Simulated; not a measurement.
Conformer energy: PBE against PBE0 for 6 period-3 main-group species (kcal/mol; each level at its own relaxed geometries; where no basis is named, def2-TZVP; DFT functionals carry a dispersion term only where D3 is named).

```
species                                                                                                                                                         quantity   PBE
---------------------------------------------  -------------------------------------------------------------------------------------------------------------------------  ----
F2H4OSi2 (SMILES O[Si@@H](F)[SiH2]F), singlet          O[Si@@H](F)[SiH2]F (C1) above O[Si@@H](F)[SiH2]F (C1) [another conformation, F–Si–Si–F torsions 178° against 86°]   0.2
H9NSi3 (SMILES N[SiH2][SiH2][SiH3]), singlet   N[SiH2][SiH2][SiH3] (C1) above N[SiH2][SiH2][SiH3] (C1) [another conformation, H–N–Si–Si torsions 69/71° against 52/166°]  -0.1
AlF(OH)2, singlet                                     [OH][Al]([OH])[F] (C2v) above [OH][Al]([OH])[F] (Cs) [another conformation, H–O–Al–O torsions 180° against 0/180°]   0.1
C2H7AlO (SMILES C[O][AlH][CH3]), singlet                         C[O][AlH][CH3] (Cs) above C[O][AlH][CH3] (Cs) [another conformation, C–Al–O–C torsions 0° against 180°]   0.4
C3H7Al (SMILES C=[CH][AlH][CH3]), singlet              [CH2][CH][AlH][CH3] (C1) above [CH2][CH][AlH][CH3] (Cs) [another conformation, C–Al–C–C torsions 0° against 180°]   0.3
C3H12Si2 (SMILES CCC([SiH3])[SiH3]), singlet           CCC([SiH3])[SiH3] (Cs) above CCC([SiH3])[SiH3] (C1) [another conformation, C–C–C–Si torsions 65° against 61/174°]   0.6
```

### Question
In which direction, and by how much, should these PBE values differ from PBE0?

### Answer
Over these rows PBE lies above PBE0 in 0 and below it in 2. Mean signed difference -0.06 kcal/mol (median -0.01), mean absolute 0.06 kcal/mol. Range: -0.3 (H9NSi3 (SMILES N[SiH2][SiH2][SiH3]), singlet) to +0.0 (F2H4OSi2 (SMILES O[Si@@H](F)[SiH2]F), singlet); nearest: F2H4OSi2 (SMILES O[Si@@H](F)[SiH2]F), singlet; C2H7AlO (SMILES C[O][AlH][CH3]), singlet; C3H7Al (SMILES C=[CH][AlH][CH3]), singlet; C3H12Si2 (SMILES CCC([SiH3])[SiH3]), singlet.

```tsv
species	quantity	PBE	PBE0	PBE − PBE0
H9NSi3 (SMILES N[SiH2][SiH2][SiH3]), singlet	N[SiH2][SiH2][SiH3] (C1) above N[SiH2][SiH2][SiH3] (C1) [another conformation, H–N–Si–Si torsions 69/71° against 52/166°]	-0.1	0.2	-0.3
AlF(OH)2, singlet	[OH][Al]([OH])[F] (C2v) above [OH][Al]([OH])[F] (Cs) [another conformation, H–O–Al–O torsions 180° against 0/180°]	0.1	0.2	-0.1
F2H4OSi2 (SMILES O[Si@@H](F)[SiH2]F), singlet	O[Si@@H](F)[SiH2]F (C1) above O[Si@@H](F)[SiH2]F (C1) [another conformation, F–Si–Si–F torsions 178° against 86°]	0.2	0.2	0.0
C2H7AlO (SMILES C[O][AlH][CH3]), singlet	C[O][AlH][CH3] (Cs) above C[O][AlH][CH3] (Cs) [another conformation, C–Al–O–C torsions 0° against 180°]	0.4	0.5	0.0
C3H7Al (SMILES C=[CH][AlH][CH3]), singlet	[CH2][CH][AlH][CH3] (C1) above [CH2][CH][AlH][CH3] (Cs) [another conformation, C–Al–C–C torsions 0° against 180°]	0.3	0.3	0.0
C3H12Si2 (SMILES CCC([SiH3])[SiH3]), singlet	CCC([SiH3])[SiH3] (Cs) above CCC([SiH3])[SiH3] (C1) [another conformation, C–C–C–Si torsions 65° against 61/174°]	0.6	0.6	0.0
```

Energies are electronic, between relaxed structures, without zero-point terms. PBE0 is itself an approximate functional, so these are differences between two approximations. How the rows were picked: each rests on the lowest structure that PBE0 found for a species, and only if it has the bonds drawn (isomer and cluster sets apart). 191 such values of this class stand on points that pass the checks (modes over 15 cm⁻¹, clear bonding, no singlet with degenerate open orbitals and, where defined, T1 under 0.022 for singlets or 0.03 for open shells and <S²> within 0.1 of the pure value); species with a large T1 in CCSD(T) are not taken. For 182 of them PBE reaches like points (same bonds, angles within 12°, torsions within 30°, angle sums at three-coordinate atoms within 8°) that pass too; the other 9 are left out, so the spread may be understated. These 6, one a species, are a random draw from those not tabulated elsewhere. Differences are taken before rounding.

C3H7Al (SMILES C=[CH][AlH][CH3]), singlet: The multiplicity was held at 1; other spin states were not compared, and one may lie lower.
